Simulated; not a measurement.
A set of 12 reactions (hydrogenolysis), with CCSD(T)/CBS values in kJ/mol:

```tsv
reaction	ΔE
`C#C[SiH2][SiH2]C` + H₂ → `C#C[SiH3]` + `C[SiH3]`	-18.1
`NB(O)CO` + H₂ → `OBCO` + NH₃	79.5
`OB([SiH3])O[SiH3]` + H₂ → `OB[SiH3]` + `O[SiH3]`	122.0
`OB1BC1` + H₂ → `B1BC1` + H₂O	77.5
`NC(N)(O)O` + H₂ → `NC(O)O` + NH₃	-51.4
`[SiH3]NPS` + H₂ → `PS` + `N[SiH3]`	-8.6
`F[SiH2]OP` + H₂ → `[SiH3]OP` + H–F	134.0
`FC1=N[SiH]1F` + H₂ → `F[SiH]1C=N1` + H–F	-68.6
`O[Si@H](Cl)[Si@@H](O)F` + H₂ → `O[SiH](Cl)[SiH2]F` + H₂O	91.0
`[OH][AlH][CH2][SeH]` + H₂ → `[CH3][AlH][OH]` + H₂Se	-54.0
`C[BH][Al]([CH3])[F]` + H₂ → `C[BH][AlH][F]` + CH₄	-20.6
`[BH2][Al]([CH3])[O][AlH2]` + H₂ → `[BH2][AlH][CH3]` + `[OH][AlH2]`	147.4
```

Isolated molecules relaxed with PBE0-D4/def2-TZVP; ΔE leaves out vibrations. CCSD(T)/CBS is the MP2 limit (def2-TZVPP, def2-QZVPP) plus CCSD(T) − MP2 in def2-TZVPP, frozen cores. This one scheme is used for every species. Functionals use def2-TZVPP. B3LYP here is the variant with VWN-RPA as its local correlation; programs differ in this. For Se outer-core shells are correlated without core-valence functions, which leaves a few kJ/mol of doubt a bond. Scalar relativity is left out up to krypton. Each species was taken in one conformer, which may not be the lowest. Close contacts that the SMILES don't draw, and that count in the energies: H···B 1.43 Å in `B1BC1`; Se···Al 2.72 Å in `[OH][AlH][CH2][SeH]`.

Give the mean, mean absolute and largest difference (level minus CCSD(T)/CBS, kJ/mol) for: PBE0-D4, B3LYP-D4, ωB97X-V, B2PLYP, PBE, B3LYP, MP2/def2-TZVPP, SCS-MP2/def2-TZVPP, CCSD(T)/def2-TZVPP, HF/def2-QZVPP, MP2/def2-QZVPP, SCS-MP2/def2-QZVPP, HF/CBS(def2), MP2/CBS(def2). (An estimate is asked.)

The calculation gave: 
```json
{"level": "PBE0-D4", "mean": "0.3", "mean absolute": "4.6", "largest": "14.3"}
{"level": "B3LYP-D4", "mean": "2.9", "mean absolute": "4.6", "largest": "17.0"}
{"level": "ωB97X-V", "mean": "0.6", "mean absolute": "4.6", "largest": "17.6"}
{"level": "B2PLYP", "mean": "-1.5", "mean absolute": "5.5", "largest": "11.9"}
{"level": "PBE", "mean": "-1.3", "mean absolute": "7.4", "largest": "23.4"}
{"level": "B3LYP", "mean": "-5.4", "mean absolute": "9.5", "largest": "-17.5"}
{"level": "MP2/def2-TZVPP", "mean": "3.9", "mean absolute": "4.2", "largest": "7.4"}
{"level": "SCS-MP2/def2-TZVPP", "mean": "-0.1", "mean absolute": "3.1", "largest": "-9.9"}
{"level": "CCSD(T)/def2-TZVPP", "mean": "-0.1", "mean absolute": "2.2", "largest": "5.2"}
{"level": "HF/def2-QZVPP", "mean": "-14.5", "mean absolute": "15.8", "largest": "-35.6"}
{"level": "MP2/def2-QZVPP", "mean": "4.0", "mean absolute": "4.0", "largest": "8.0"}
{"level": "SCS-MP2/def2-QZVPP", "mean": "0.0", "mean absolute": "2.4", "largest": "-8.2"}
{"level": "HF/CBS(def2)", "mean": "-14.5", "mean absolute": "15.8", "largest": "-35.6"}
{"level": "MP2/CBS(def2)", "mean": "4.1", "mean absolute": "4.4", "largest": "8.4"}
```

The largest T1 diagnostic in the set is 0.014, for `FC1=N[SiH]1F` (customary mark 0.02).

CCSD(T)/CBS is a level of theory with its own doubt, and the functionals carry their triple-zeta basis error, so these figures describe this set and don't rank the functionals.

Wall-clock times of runs on species here (2 to 13 atoms): PBE0-D4/def2-TZVPP single point (34 runs), 0.05 to 5.5 s each; B3LYP-D4/def2-TZVPP single point (34 runs), 0.1 to 8.5 s each; CCSD(T)/def2-QZVPP single point (9 runs), 0.15 to 49 s each; MP2/def2-QZVPP single point (24 runs), 4.3 to 32 s each; CCSD(T)/def2-TZVPP single point (34 runs), 0.1 s to 7.3 min each; PBE0-D4/def2-TZVP vibrational analysis (32 runs), 0.15 s to 3.6 min each. They ran on 2 to 4 threads of various AMD EPYC, Arm Neoverse and Intel Xeon processors (where recorded). Some hosts were shared, and the program was a development build.
